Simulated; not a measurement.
`[SiH3]C#CS` + `CCB(O)S` → `CCB(S)O[SiH3]` + `C#CS`  (ligand exchange at the Si–C bond)

Isolated molecules relaxed with PBE0-D4/def2-TZVP; ΔE leaves out vibrations. CCSD(T)/CBS is the MP2 limit (def2-TZVPP, def2-QZVPP) plus CCSD(T) − MP2 in def2-TZVPP, frozen cores. This one scheme is used for every species. DFT in def2-TZVPP. Each species was taken in one conformer, which may not be the lowest.

CCSD(T)/CBS gives -0.47 eV.

Problem. Another level gave -0.27 eV. Which?
A. PBE/def2-TZVPP
B. r2SCAN-D4/def2-TZVPP
C. PBE0/def2-TZVPP
D. B2PLYP/def2-TZVPP

Solution. A. PBE -0.27, r2SCAN-D4 -0.39, B2PLYP -0.44, PBE0 -0.33 eV.

Largest T1 diagnostic among the species: 0.013.

From PBE to PBE0 (25 % exact exchange), in def2-TZVPP and without D4, ΔE moves by −0.06 eV. The D4 term adds −0.06 eV with B3LYP and −0.03 eV with PBE0; it sums over pairs of atoms, weighted by their polarisabilities, and B3LYP, whose exchange is more repulsive, gets the larger term.

B3LYP here is the variant with VWN-RPA as its local correlation; programs differ in this.

CCSD(T)/CBS has its own doubt, a few kJ/mol and more with outer-core shells, so smaller differences from it don't rank the levels.

Wall times of runs on species here (5 to 15 atoms): PBE0-D4/def2-TZVPP single point (4 runs), 1.4 to 3.1 s each on 2 to 4 threads, plus one NVIDIA H100 GPU for one of the runs; CCSD(T)/def2-QZVPP single point, 2.2 min on 2 threads. They ran on AMD EPYC 7R13 or Arm Neoverse V1 (where recorded). Some hosts and some GPUs were shared with other jobs. The program was a development build.
